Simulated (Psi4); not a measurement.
Psi4 was given this input:
```
memory 2 GB

molecule {
0 1
  C    -1.43514805   -0.10531200   -1.23870727
  C    -0.01085145   -0.53681733   -1.19108333
  C     0.82938153   -0.34896751   -0.18808779
  Cl    0.40441537    0.45174229    1.28001392
  H    -1.72270725    0.39114933   -0.31663186
  H    -2.08063123   -0.96896010   -1.39473541
  H    -1.58907687    0.57755541   -2.07350670
  H     0.36209203   -1.05154601   -2.06622427
  H     1.85496996   -0.68123636   -0.20186811
}

set basis cc-pvdz
set freeze_core true

energy('qcisd(t)')
print_variables()
```

### Question
What does this run give for the nuclear repulsion energy, total energy, number of basis functions, MP2 correlation energy?

### Answer

| Property | Result |
|---|---|
| nuclear repulsion energy | 147.1851 Eh |
| total energy | -576.6163 Eh |
| number of basis functions | 85 |
| MP2 correlation energy | -0.5472 Eh |

### Question
Roughly what does it cost on one core?

### Answer
very roughly 40 core-seconds.
